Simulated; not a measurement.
The numbers below are computed, except where a source is named.
All-electron atom: Md0.5+ in [Rn] 5f13.5 7s1 (fractional occupations, a model configuration). Code: a radial shooting solver on a logarithmic mesh with Libxc functionals. Model: Dirac Kohn-Sham, BLYP, spin-unpolarised, spherical densities, finite nucleus; open shells are shared between the two j in proportion to 2j + 1; Fermi nuclear charge, rms radius 5.89 fm (estimated from 0.836 A^(1/3) + 0.57 fm).

Normalised radial functions P(r) = r R(r) (large component), r in bohr:

| r | 6p3/2 | 7s1/2 | 5f7/2 |
|---|---|---|---|
| 0.0008021 | 0.0011 | 0.0228 | 0.0000 |
| 0.001296 | 0.0026 | 0.0295 | 0.0000 |
| 0.002112 | 0.0062 | 0.0366 | 0.0000 |
| 0.003413 | 0.0141 | 0.0415 | 0.0000 |
| 0.005515 | 0.0307 | 0.0398 | 0.0000 |
| 0.008913 | 0.0624 | 0.0245 | 0.0001 |
| 0.0144 | 0.1120 | -0.0095 | 0.0008 |
| 0.02347 | 0.1603 | -0.0514 | 0.0043 |
| 0.03792 | 0.1329 | -0.0535 | 0.0203 |
| 0.06129 | -0.0495 | 0.0259 | 0.0809 |
| 0.09904 | -0.2240 | 0.0837 | 0.2445 |
| 0.1601 | 0.0326 | -0.0515 | 0.4840 |
| 0.2587 | 0.3007 | -0.0816 | 0.4434 |
| 0.4214 | -0.2774 | 0.1592 | -0.2504 |
| 0.681 | -0.2499 | -0.0588 | -0.9493 |
| 1.101 | 0.6957 | -0.2438 | -0.8828 |
| 1.779 | 0.8063 | 0.2051 | -0.4658 |
| 2.874 | 0.3124 | 0.5773 | -0.1780 |
| 4.682 | 0.0411 | 0.4253 | -0.0502 |
| 7.567 | 0.0012 | 0.1153 | -0.0087 |
| 12.23 | 0.0000 | 0.0082 | -0.0006 |

6p3/2: eigenvalue -23.204 eV, 4 radial nodes at r = 0.0554, 0.155, 0.350, 0.776 bohr, <r> = 1.70 bohr, 90 % of the charge inside 2.50 bohr. 7s1/2: eigenvalue -6.186 eV, 6 radial nodes at r = 0.0129, 0.0543, 0.140, 0.304, 0.636, 1.49 bohr, <r> = 3.73 bohr, 90 % of the charge inside 5.52 bohr. 5f7/2: eigenvalue -4.857 eV, 1 radial node at r = 0.367 bohr, <r> = 1.15 bohr, 90 % of the charge inside 1.90 bohr.

Timing: the calculation behind this needed 0.15 s of wall time on one thread (processor not recorded).
